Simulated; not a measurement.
Coupled-cluster diagnostics for Cu(NCMe)(OH) (C2H4CuNO).

Geometry of the singlet (r2SCAN-D4/def2-SVP):

```
atom   x (Å)   y (Å)   z (Å)
 Cu1   1.089  -0.425  -1.836
  N2   0.248  -0.111  -0.292
  C3  -0.307   0.099   0.713
  C4  -0.996   0.360   1.958
  H5  -0.367   0.057   2.810
  H6  -1.941  -0.204   2.002
  H7  -1.223   1.434   2.055
  O8   1.980  -0.775  -3.317
  H9   1.518  -0.436  -4.094
```

Correlated methods freeze 13 core orbitals.

Task: Estimate the CCSD(T) correlation energy, the shares of MP2 and (T), T1 and the reference's ⟨S²⟩ for: charge 0, singlet, own geometry in def2-TZVP; and the rough time on 4 threads of Intel Xeon 6975P-C on a shared host.

Result: 
```csv
state,basis,correlation (eV),MP2 share (%),(T) share (%),T1,⟨S²⟩ (pure),wall time,remarks
"charge 0, singlet, own geometry",def2-TZVP,-33.334,100.5,4.4,0.026,0.00 (0.00),20 s,test for broken spin undecided
```
Customary marks for T1 are 0.02 (closed shells), 0.045 (open shells) and about 0.05 (3d metals). T1 exceeds 0.02 in 1 of 1 rows and 0.045 in 0; the higher it lies, the less the single-reference result can be trusted.
